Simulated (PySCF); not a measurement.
**Substituent effects on chemical shifts**

Parent skeleton `[CH:1]#[C:2][CH:3]([CH3:4])[SiH2:5][CH3:6]`; one hydrogen on atom 3 is replaced by X. Hydrogens on one atom are averaged.

Computed data (PySCF 2.14.0 with density-fitted response routines): PBE0/pcSseg-1 with gauge-including orbitals, geometry: GFN2-xTB. Gas phase, one conformer, fast rotation and ring inversion assumed for equivalent nuclei, no relativistic terms.

Shifts are taken against calculated references (same method and geometry level): 13C, 29Si, 1H vs TMS.

Four derivatives gave (δ, ppm):
```json
{"compound": "1", "C1": "82.7", "C2": "91.6", "C3": "40.9", "C4": "21.7", "Si5": "-20.4", "C6": "-9.1", "H(C1)": "2.12", "H(C4)": "1.56", "H(Si5)": "4.24"}
{"compound": "2", "C1": "75.9", "C2": "91.4", "C3": "15.0", "C4": "28.0", "Si5": "-24.5", "C6": "-8.0", "H(C1)": "1.70", "H(C4)": "1.58", "H(Si5)": "4.20"}
{"compound": "3", "C1": "75.3", "C2": "96.3", "C3": "17.0", "C4": "28.2", "Si5": "-24.8", "C6": "-9.1", "H(C1)": "1.61", "H(C4)": "1.33", "H(Si5)": "4.12"}
{"compound": "4", "C1": "80.6", "C2": "92.4", "C3": "28.3", "C4": "25.8", "Si5": "-22.8", "C6": "-8.0", "H(C1)": "1.94", "H(C4)": "1.39", "H(Si5)": "4.05"}
```

Their substituents are CH3, COCH3, propynyl, vinyl. Which is which?

## Answers

1: X = COCH3 (C#C[C@](C)([SiH2]C)C(C)=O); 2: X = propynyl (C#C[C@](C)(C#CC)[SiH2]C); 3: X = CH3 (C#CC(C)(C)[SiH2]C); 4: X = vinyl (C#C[C@](C)(C=C)[SiH2]C).

Run times: 4 timed runs behind this (PBE0/pcSseg-1 NMR shielding; inputs of 19 to 21 atoms) took 54 to 94 s of wall time each, on one thread of Arm Neoverse N1. The hosts were shared, so the times are rough.
